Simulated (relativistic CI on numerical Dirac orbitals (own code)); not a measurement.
**One change at a time: Pu XXXVII**

Base calculation: Dirac-Coulomb-Breit CI, orbitals from a KLI potential per configuration, model QED (radiative potential, 1s self-energy scaled to tabulated hydrogen-like ionisation energies), unscaled Slater integrals.

CI space (outside the closed core [Ar] 3d10): 4s²4p⁶4d¹⁰4f¹², 4s²4p⁶4d¹⁰4f¹¹5s, 4s²4p⁶4d⁹4f¹³, 4s²4p⁶4d¹⁰4f¹⁰5s², 4s²4p⁶4d⁸4f¹⁴, 4s²4p⁶4d¹⁰4f¹¹5p, 4s²4p⁶4d¹⁰4f¹⁰5s5p, 4s²4p⁵4d¹⁰4f¹³, 4s²4p⁶4d⁹4f¹²5s, 4s4p⁶4d¹⁰4f¹³, 4s²4p⁶4d¹⁰4f¹¹5f, 4s²4p⁴4d¹⁰4f¹⁴, 4s²4p⁶4d⁸4f¹³5s, 4s²4p⁶4d¹⁰4f¹¹6p, 4p⁶4d¹⁰4f¹⁴, 4s4p⁶4d⁹4f¹⁴. Levels of other configurations are missing.

The lowest level and the first level of each name with at least 55 % of one term (blank where a level has no safe partner in the second run):

```
                Level  Base (cm⁻¹)  Shift (cm⁻¹)
   4s²4p⁶4d¹⁰4f¹² ³H6            0             0
   4s²4p⁶4d¹⁰4f¹² ³F4        12934         +1650
   4s²4p⁶4d¹⁰4f¹² ³H5       102231           -47
   4s²4p⁶4d¹⁰4f¹² ³F3       121811         +1377
   4s²4p⁶4d¹⁰4f¹² ³P0       133171         +6801
   4s²4p⁶4d¹⁰4f¹² ³P2       163913         +2808
   4s²4p⁶4d¹⁰4f¹² ¹I6       178596          +176
   4s²4p⁶4d¹⁰4f¹² ³P1       193307         +3893
   4s²4p⁶4d¹⁰4f¹² ³H4       217254          +637
   4s²4p⁶4d¹⁰4f¹² ¹S0       363177         +9709
4s²4p⁶4d¹⁰4f¹¹5s ⁵I°8      1723234          +270
4s²4p⁶4d¹⁰4f¹¹5s ³I°7      1741308          +272
4s²4p⁶4d¹⁰4f¹¹5s ⁵I°7      1827551          +255
4s²4p⁶4d¹⁰4f¹¹5s ³D°3      1829486         +4288
4s²4p⁶4d¹⁰4f¹¹5s ³K°8      1883313          +293
4s²4p⁶4d¹⁰4f¹¹5s ³P°0      1912344         +4108
4s²4p⁶4d¹⁰4f¹¹5s ⁵D°4      1930145         +4011
4s²4p⁶4d¹⁰4f¹¹5s ³L°9      1933611          -378
```

At this charge energies of transitions that change n are usually good to better than 1 %, and those within a shell (Δn = 0) to a few per cent. Terms inside the open d or f shell come out too wide with unscaled integrals, by 10 to 20 % near the neutral atom and by less at high charge.

(1) One thing was changed in a second run, which moved the levels as shown. Which?
A. Breit term removed
B. configuration mixing switched off
C. QED terms removed

Results:

(1) B. Configuration mixing switched off. Without mixing, levels that were pushed by configurations of the same parity and J return to their single-configuration places.

LS names give the leading component of a level, which can be under half, so a name can repeat, a term be missing and a line seem to break the LS rules.

Run times: two timed runs behind this needed 2.8 s of wall time each, on one thread (processor not recorded).
